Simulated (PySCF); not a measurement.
A PySCF script (with the pyscf-properties extension) for the NMR shieldings of SMILES CP(C=C)B(C)C, C5H12BP, on a GFN2-xTB geometry:

```python
import basis_set_exchange as bse
import numpy as np
from pyscf import gto, dft
from pyscf.prop import nmr

atoms = """
C    -1.715186    2.168374    0.641441
C    -1.737619    0.850226    0.504171
P    -0.782215   -0.060837   -0.736672
C    -1.396052   -1.780162   -0.385277
B     0.976594   -0.066541   -0.045641
C     1.858321   -1.361993   -0.235603
C     1.609377    1.249297    0.543920
H    -1.101233    2.791879    0.012973
H    -2.308830    2.676093    1.384748
H    -2.391286    0.244270    1.121430
H    -1.247817   -2.053252    0.658438
H    -2.456315   -1.833845   -0.625999
H    -0.863385   -2.484856   -1.018827
H     1.634711   -1.889727   -1.161846
H     1.651011   -2.066304    0.572151
H     2.928483   -1.165550   -0.210383
H     1.937926    1.884061   -0.280846
H     0.906647    1.845606    1.124970
H     2.487062    1.062513    1.159717
"""
names = dict.fromkeys(["C", "P", "B", "H"], "pcSseg-1")
basis = {el: gto.basis.parse(bse.get_basis(n, elements=[el], fmt="nwchem")) for el, n in names.items()}
mol = gto.M(atom=atoms, basis=basis, charge=0, verbose=0)
mf = dft.RKS(mol, xc="PBE0")
mf.grids.level = 2
mf.grids.alignment = dft.numint.BLKSIZE   # the property module wants whole blocks of grid points
mf.conv_tol = 1e-9
mf.kernel()

calc = nmr.RKS(mf)   # GIAO
C = mf.mo_coeff
Co = C[:, mf.mo_occ > 0]
resp = mf.gen_response(singlet=True, hermi=2)
def vind(x):   # induced exchange potential for any number of trial vectors
    d = np.einsum("pi,xij,qj->xpq", C, 2 * x.reshape(-1, C.shape[1], Co.shape[1]), Co, optimize=True)
    return np.einsum("xpq,pi,qj->xij", resp(d - d.transpose(0, 2, 1)), C, Co, optimize=True).ravel()
mo1, _ = nmr.rhf.solve_mo1(calc, with_cphf=vind)
sigma = calc.kernel(mo1)
for i, s in enumerate(sigma):   # ppm
    print("%2d %-2s %9.2f" % (i, mol.atom_pure_symbol(i), np.trace(s) / 3))
```

**Question.** What are the results?

**Answer.** 
```
 0 C      55.86
 1 C      38.06
 2 P     376.10
 3 C     179.93
 4 B       6.83
 5 C     172.86
 6 C     172.38
 7 H      26.02
 8 H      25.57
 9 H      25.30
10 H      30.14
11 H      30.43
12 H      30.39
13 H      30.45
14 H      30.94
15 H      30.39
16 H      31.00
17 H      30.02
18 H      30.66
```

These numbers come from an equivalent density-fitted implementation of the same equations, which agrees with the script to about 0.01 ppm for H and up to a few tenths of a ppm for heavy atoms, so last digits may differ.

Size and cost of the density-fitted run: 186 basis functions, of the order of 80 core-seconds.
